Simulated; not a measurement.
Reactions of CH₅BrOSi₂ (`[SiH3][SiH]1OC1Br`).

Computed with an electronic-structure code on PBE0-D4/def2-TZVP structures; ΔE is electronic, products minus reactants. CCSD(T)/CBS adds triple-zeta CCSD(T) − MP2 to the extrapolated MP2 energy (def2 sets, frozen cores). This one scheme is used for every species, atoms too. Open shells (•) are unrestricted, without spin–orbit coupling. Spin–orbit coupling would lower the free atoms: a little for C, O, Si; clearly for Br. Bonds to Br are less sure, by a few kJ/mol each and by 10 to 20 or more in all where they break to atoms, as the def2 sets lack core-valence functions. Scalar relativity is left out up to krypton. Each species was taken in one conformer, which may not be the lowest.

Q: Order these by ΔE at CCSD(T)/CBS, lowest first. (Best estimate.)
A. `[SiH3][Si@H]1O[C@@H]1Br` → `BrC1O[SiH2]1` + `[SiH2]`
B. `[SiH3][Si@H]1O[C@@H]1Br` → `C[Si]1(Br)O[SiH2]1`
C. `[SiH3][Si@H]1O[C@@H]1Br` + H₂O → `O[SiH3]` + `BrC1O[SiH2]1`
D. `[SiH3][Si@H]1O[C@@H]1Br` + `CO[SiH](O)O` → `CO[SiH](O)O[SiH3]` + `BrC1O[SiH2]1`
E. `[SiH3][Si@H]1O[C@@H]1Br` → Br• + C• + 5 H• + O• + 2 Si•
F. `[SiH3][Si@H]1O[C@@H]1Br` + H₂ → `[SiH3][SiH]1CO1` + HBr
G. `[SiH3][Si@H]1O[C@@H]1Br` + NH₃ → `N[C@H]1O[Si@@H]1[SiH3]` + HBr
H. `[SiH3][Si@H]1O[C@@H]1Br` + `NC(O)(F)F` → `OC(F)(F)N[SiH3]` + `BrC1O[SiH2]1`

A: B (-3.44 eV), D (-1.02 eV), C (-0.79 eV), F (-0.66 eV), H (-0.44 eV), G (0.00 eV), A (+2.50 eV), E (+33.34 eV).

Largest T1 diagnostic: 0.015, for `[SiH3][SiH]1CO1`.

Wall times of runs on species here (2 to 14 atoms): PBE0-D4/def2-TZVP relaxation (15 runs), 0.15 s to 2.2 min each on 2 to 4 threads, plus one NVIDIA H100 GPU for one of the runs; PBE0-D4/def2-TZVP vibrational analysis (12 runs), 0.15 s to 5.3 min each on 2 to 4 threads. They ran on various AMD EPYC, Arm Neoverse and Intel Xeon processors (where recorded). Some hosts and some GPUs were shared with other jobs. The program was a development build.
